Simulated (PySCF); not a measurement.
Species: butoxytrimethylsilane, C7H18OSi.
SMILES with atom numbers: `[CH3:1][CH2:2][CH2:3][CH2:4][O:5][Si:6]([CH3:7])([CH3:8])[CH3:9]` (hydrogens: H10, H11, H12 on C1; H13, H14 on C2; H15, H16 on C3; H17, H18 on C4; H19, H20, H21 on C7; H22, H23, H24 on C8; H25, H26, H27 on C9)

Cartesian coordinates in Å at the PBE0-D3(BJ)/def2-SVP level; atoms count from 1:
```xyz
27
C7H18OSi angstrom
C      3.8240   -0.3307   -1.3355
C      2.4841    0.1318   -0.7875
C      2.1026   -0.5449    0.5212
C      0.7553   -0.1026    1.0572
O     -0.2499   -0.4072    0.1286
Si    -1.8556    0.0706    0.2402
C     -2.6749   -0.6250   -1.2867
C     -1.9579    1.9450    0.2697
C     -2.6210   -0.6403    1.7999
H      4.0695    0.1695   -2.2848
H      4.6435   -0.1221   -0.6284
H      3.8233   -1.4166   -1.5240
H      2.4988    1.2266   -0.6368
H      1.6860   -0.0626   -1.5220
H      2.0773   -1.6395    0.3781
H      2.8694   -0.3450    1.2906
H      0.5572   -0.6064    2.0236
H      0.7829    0.9869    1.2648
H     -2.2043   -0.2242   -2.1979
H     -2.5790   -1.7216   -1.3127
H     -3.7468   -0.3742   -1.3158
H     -1.4450    2.3690    1.1476
H     -3.0077    2.2778    0.3098
H     -1.4993    2.3788   -0.6328
H     -2.5376   -1.7384    1.8131
H     -2.1323   -0.2520    2.7077
H     -3.6904   -0.3817    1.8645
```

Level of theory: PySCF 2.14.0, PBE0-D3(BJ)/def2-SVP geometry optimisation, gas phase.

Masses are those of the commonest isotopes; rigid-rotor values at the optimised geometry. The values belong to one conformer with, in the numbering `[CH3:1][CH2:2][CH2:3][CH2:4][O:5][Si:6]([CH3:7])([CH3:8])[CH3:9]`, C1–C2–C3–C4 -179°, C2–C3–C4–O5 60°, C3–C4–O5–Si6 -172°.

Question: What are A, B and C (MHz)?

Answer: Ia = 218.36, Ib = 867.65, Ic = 905.61 u·Å²; 505379 MHz·u·Å²/I gives A = 2314, B = 582.5, C = 558.1 MHz.

Question: What kind of rotor is it?

Answer: A near-prolate asymmetric top: κ = (2 × 582.5 − 2314 − 558.1)/(2314 − 558.1) = -0.97.

Question: Is it planar, by Δ = Ic − Ia − Ib?

Answer: Not planar: Δ = Ic − Ia − Ib = -180.40 u·Å². For a rigid frame Δ = −2 Σ m c², so Σ m c² = 90.20 u·Å² lies off the ab plane: 30.34 from hydrogen and 59.86 from heavier atoms. The atom farthest from that plane is 2.41 Å away.

Question: Give the other two planar moments, Paa and Pbb, and the rms extents of the mass along the axes.

Answer: Paa = Σ m a² = (Ib + Ic − Ia)/2 = 777.45 and Pbb = Σ m b² = (Ia + Ic − Ib)/2 = 128.16 u·Å². With the mass M = 146.11 u, the rms extents √(P/M) along a, b and c are 2.31, 0.94, 0.79 Å.

Question: Which lines would a microwave search look for?

Answer: The dipole components are |μa| = 0.66 D, |μb| = 0.53 D, |μc| = 0.57 D. The squared components, which scale the intensities, stand as 1.00 : 0.64 : 0.75 (a : b : c). Some lines, for components of 0.1 D or more:

| type | branch | J(Ka,Kc) | MHz | lower level (cm⁻¹) |
| --- | --- | --- | --- | --- |
| a | Q | 5(1,4) ← 5(1,5) | 366 | 0.623 |
| b | Q | 5(1,4) ← 5(0,5) | 1934 | 0.570 |
| a | R | 2(1,1) ← 1(1,0) | 2305 | 0.097 |
| b | R | 2(1,2) ← 1(0,1) | 3989 | 0.038 |
| c | R | 2(1,1) ← 1(0,1) | 4062 | 0.038 |
| a | R | 4(2,3) ← 3(2,2) | 4562 | 0.461 |
| a | R | 4(3,1) ← 3(3,0) | 4563 | 0.752 |
| a | R | 4(1,3) ← 3(1,2) | 4610 | 0.289 |
| c | Q | 4(2,3) ← 4(1,3) | 5111 | 0.443 |
| b | Q | 3(2,1) ← 3(1,2) | 5161 | 0.289 |
| b | R | 3(2,1) ← 2(1,2) | 8692 | 0.171 |
| b | Q | 3(3,0) ← 3(2,1) | 8720 | 0.461 |
| b | Q | 3(3,1) ← 3(2,2) | 8721 | 0.461 |
| c | R | 4(2,2) ← 3(1,2) | 9725 | 0.289 |
| b | R | 5(2,4) ← 4(1,3) | 10813 | 0.443 |
| c | R | 4(3,2) ← 3(2,2) | 13283 | 0.461 |
| b | R | 4(3,1) ← 3(2,2) | 13283 | 0.461 |
| c | R | 4(4,1) ← 3(3,1) | 16771 | 0.752 |

Stationary, but not proved a minimum. These are rigid-rotor constants of the computed structure; measured ground-state constants (B0) also hold zero-point vibration. A rigid rotor knows nothing of internal rotation, which can split or shift real lines.

Run time: the PBE0-D3(BJ)/def2-SVP geometry optimisation behind this (27 atoms in its input) took 5.3 min of wall time on one thread of Intel Xeon Platinum 8488C, with a peak memory of 1.1 GiB. The host was shared, so the time is rough.
